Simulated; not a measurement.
The gradient vanishes at this geometry of C2H6Si (point group Cs).

```xyz
9

C     -0.0108     0.5330     0.0040
Si     1.5945    -0.0144     0.2102
C     -1.2807    -0.2514    -0.1716
H     -0.1131     1.6164     0.0018
H      1.9796    -1.4431     0.2465
H      2.7078     0.9438     0.3670
H     -2.1416     0.4108    -0.2779
H     -1.2531    -0.8882    -1.0605
H     -1.4825    -0.9068     0.6806
```
Charge 0, spin multiplicity 1.

### Question
A frequency calculation with PBE0/def2-TZVP, restricted follows. What does it show?

### Answer
First-order saddle, 221i cm⁻¹. Modes (cm⁻¹): 221i, 247, 397, 451, 620, 766, 816, 939, 1023, 1026, 1135, 1338, 1400, 1481, 1486, 2258, 2285, 3041, 3092, 3121, 3156. The lowest imaginary mode moves mainly H7, H9, H8, H4, H5. Stepping along it and relaxing lowers the energy by 2.29 kcal/mol: the bonds are kept (that point against this one: another conformation, H–C–C–Si torsions 0/121° against 60/180°), and the point group is then Cs (minimum). Another start of this set ends 16.7 kcal/mol lower than the final point (C=C[SiH3]; Cs).
